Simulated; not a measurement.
**Molecular dynamics of CH$_{7}$BClN**

Input:

```yaml
crystal:
  periodic: [false, false, false]
  atoms:
    - { symbol: B, position_ang: [-0.073415, 0.400575, -0.17309] }
    - { symbol: Cl, position_ang: [-0.074383, 0.020491, 2.065389] }
    - { symbol: C, position_ang: [1.357602, -0.00954, -0.681487] }
    - { symbol: H, position_ang: [1.458797, -1.109151, -0.672914] }
    - { symbol: H, position_ang: [1.5249, 0.336769, -1.717355] }
    - { symbol: H, position_ang: [2.162549, 0.392464, -0.047192] }
    - { symbol: "N", position_ang: [-1.315489, 0.073849, -0.784988] }
    - { symbol: H, position_ang: [-1.372486, -0.827042, -1.258492] }
    - { symbol: H, position_ang: [-2.197449, 0.310465, -0.33291] }
    - { symbol: H, position_ang: [-0.110327, 1.734842, 0.101085] }
    - { symbol: H, position_ang: [-0.1525, 1.326076, 0.937452] }
basis:
  gaussian: { orbitals: "6-31G*" }
hamiltonian:
  xc: pbe
  dispersion: d4
md:
  timestep: 0.5
  n_steps: 200
  ensemble: nve
  temperature: 100.0
  initial_velocities: maxwell_boltzmann
  seed: 4512
```

Run as:

```bash
$ dft run input.yaml --threads 1 --pin off --max-ram 2048MiB --backend cpu --events-out ev --progress --plain --runs-dir out
```

It starts at the highest image of a converged band. Of that band: The profile has 2 maxima (images 3, 6) with wells between them (image 5): this band takes more than one step, which may be the mechanism or a detour left from its start path. A structure lower than the first end lies on the path between it and the top, so the climb from that side starts below the end, which may itself be a saddle point or a shallow side well. Neighbouring images differ by up to 1.4 eV, so the band resolves the path poorly. A vibrational analysis at the climbing image gives one clearly imaginary mode, 647i cm⁻¹: a first-order saddle point.

Output, in part (step lines, the closing report, with atoms numbered from 0):

```
md step     0: t =     0.00 fs  T =   100.0 K  F+E_penalty+E_count = -15830.04879319 eV  E_kin = 0.116334 eV  conserved = -15829.93245919 eV  (28 SCF iters)
md step     1: t =     0.50 fs  T =    97.7 K  F+E_penalty+E_count = -15830.04600665 eV  E_kin = 0.113611 eV  conserved = -15829.93239531 eV  (30 SCF iters)
md step     2: t =     1.00 fs  T =    91.4 K  F+E_penalty+E_count = -15830.03853530 eV  E_kin = 0.106276 eV  conserved = -15829.93225976 eV  (30 SCF iters)
md step     3: t =     1.50 fs  T =    82.8 K  F+E_penalty+E_count = -15830.02846715 eV  E_kin = 0.096363 eV  conserved = -15829.93210425 eV  (30 SCF iters)
md step     4: t =     2.00 fs  T =    74.1 K  F+E_penalty+E_count = -15830.01823049 eV  E_kin = 0.086253 eV  conserved = -15829.93197793 eV  (30 SCF iters)
md step     5: t =     2.50 fs  T =    67.0 K  F+E_penalty+E_count = -15830.00981398 eV  E_kin = 0.077900 eV  conserved = -15829.93191440 eV  (30 SCF iters)
md step     6: t =     3.00 fs  T =    62.1 K  F+E_penalty+E_count = -15830.00422714 eV  E_kin = 0.072301 eV  conserved = -15829.93192580 eV  (30 SCF iters)
md step     7: t =     3.50 fs  T =    59.6 K  F+E_penalty+E_count = -15830.00130076 eV  E_kin = 0.069299 eV  conserved = -15829.93200194 eV  (30 SCF iters)
[... lines left out ...]
Total energy: -15830.80291177 eV, -581.7712765038 hartree
Atom 0 at    -0.064442     0.654251    -1.681153 Å, force     0.406064    -0.592979     0.665096 eV/Å
Atom 1 at    -0.077062    -0.136567     2.875114 Å, force    -0.115397     0.096127    -0.197352 eV/Å
Atom 2 at     1.347001     0.085022    -1.164698 Å, force    -0.453975     0.709878     0.379795 eV/Å
Atom 3 at     1.380025    -1.006177    -1.021008 Å, force     0.117564    -0.063085    -0.081605 eV/Å
Atom 4 at     2.210605     0.449139    -1.731811 Å, force     0.091076    -0.281962    -0.473881 eV/Å
Atom 5 at     1.540424     0.540851    -0.165798 Å, force    -0.213155    -0.210002     0.045150 eV/Å
Atom 6 at    -1.269861     0.210742    -1.080950 Å, force    -0.469217     0.649817    -0.669485 eV/Å
Atom 7 at    -1.345910    -0.599313    -0.476237 Å, force     0.033452    -0.189631     0.193728 eV/Å
Atom 8 at    -2.188754     0.577555    -1.390455 Å, force     0.625076    -0.347498     0.245548 eV/Å
Atom 9 at    -0.133946     1.506974    -2.514871 Å, force    -0.130044     0.294429    -0.173457 eV/Å
Atom 10 at    -0.658683     0.469407     1.876130 Å, force     0.108556    -0.065094     0.066463 eV/Å
Dipole moment:    -0.409574    -0.030926    -0.129170 e Å
```

The steps, from the saved trajectory:

```tsv
time (fs)	T (K)	potential energy less start (eV)	conserved less start (meV/atom)
0.0	100	0.000	0.00
3.0	62	0.045	0.05
6.0	44	0.066	0.04
9.0	54	0.053	0.02
12.0	54	0.054	0.05
15.0	62	0.045	0.02
18.0	78	0.026	0.03
21.0	137	-0.043	0.05
24.0	220	-0.140	0.01
27.0	285	-0.215	0.04
30.0	379	-0.325	0.04
33.0	488	-0.452	0.01
36.0	549	-0.522	0.03
39.0	579	-0.557	0.04
42.0	629	-0.615	0.02
45.0	677	-0.671	0.03
48.0	697	-0.694	0.03
51.0	691	-0.687	0.03
54.0	697	-0.694	0.05
57.0	728	-0.731	0.02
60.0	718	-0.719	0.03
63.0	706	-0.705	0.04
66.0	706	-0.705	0.03
69.0	700	-0.697	0.02
72.0	671	-0.664	0.04
75.0	666	-0.658	0.03
78.0	684	-0.679	0.03
81.0	702	-0.700	0.02
84.0	689	-0.685	0.03
87.0	696	-0.693	0.04
90.0	736	-0.739	0.02
93.0	755	-0.762	0.02
96.0	755	-0.761	0.02
99.0	744	-0.749	0.04
```

All steps were run. The conserved energy stayed within 0.06 meV per atom of its start (net change 0.03 meV per atom), so the integration is sound. The kinetic energy rose, since the run started high on the potential surface and went downhill. It ends in pieces (CH6BN + ClH), so much of that is their flight and rotation, not heat. A run of 0.1 ps of so small a system gives no equilibrium averages. The orbitals stay closed-shell, which can raise the energy where a bond breaks towards radicals; this wasn't checked here.

Between its relaxed ends the band would form B1–H10, Cl2–H11 and break B1–Cl2, H10–H11. These pairs go: B1–H10 1.36 → 1.19 Å, Cl2–H11 1.73 → 1.31 Å, B1–Cl2 2.27 → 4.62 Å, H10–H11 0.93 → 4.54 Å. In the last frame they stand as after the step (other bonds may differ from the relaxed reactants and products). It ends as CH6BN + ClH. Pairs count as bonded within 1.25 times the sum of covalent radii (0.12 Å more for H–H).

Last frame:

```xyz
11
Properties=species:S:1:pos:R:3
B -0.064 0.654 -1.681
Cl -0.077 -0.137 2.875
C 1.347 0.085 -1.165
H 1.380 -1.006 -1.021
H 2.211 0.449 -1.732
H 1.540 0.541 -0.166
N -1.270 0.211 -1.081
H -1.346 -0.599 -0.476
H -2.189 0.578 -1.391
H -0.134 1.507 -2.515
H -0.659 0.469 1.876
```

Run time: 7.6 min on 1 thread of Arm Neoverse V2, with other jobs on the host, peak memory 0.12 GiB.
